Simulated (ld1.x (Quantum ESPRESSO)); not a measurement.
Pseudopotential generation for calcium: ultrasoft, PBE, scalar-relativistic.

Ca, ultrasoft, made with ld1.x (Quantum ESPRESSO) 7.5 (PBE, scalar-relativistic). Core [Ne] 3s2, reference 3p6 3d1 4s1 4p0. Waves: 4s (bound): rcut 3.10, rcutus 4.20 bohr; 4s channel at 0.1 Ry: rcut 3.10, rcutus 4.20 bohr; 3p (bound): rcut 1.75, rcutus 2.20 bohr; 4p (bound, empty): rcut 1.75, rcutus 2.20 bohr; 3d (bound): rcut 1.25, rcutus 1.70 bohr; 3d channel at 2.55 Ry: rcut 1.25, rcutus 1.70 bohr. Local part: all-electron potential smoothed inside 2.25 bohr (lloc = -1). Core correction: a·sin(br)/r model core inside 1.70 bohr. Augmentation charge: PSQ, radius 0.90 bohr.

All-electron outer shells of the reference configuration (PBE, scalar-relativistic, ld1.x):

```tsv
shell	level (eV)	outermost node (bohr)	outermost maximum (bohr)
2p	-332.21	–	0.25
3s	-44.81	0.45	0.99
3p	-25.88	0.42	1.06
4s	-3.32	1.44	3.55
4p	-1.23	1.66	4.79
3d	-0.76	–	1.37
```

Problem. Does the generator finish with these settings?

Solution. No. ld1.x (Quantum ESPRESSO) 7.5 stopped with "chargeps: negative rho": the pseudo-density turned negative during the self-consistent test, most likely because a state had been found with a wrong node count and its wave set to zero before. Before that it printed "Warning: n=1, l=0 expected 0 nodes, found 1".

The calculation behind this lasted 0.93 s of wall time on one thread (processor not recorded).
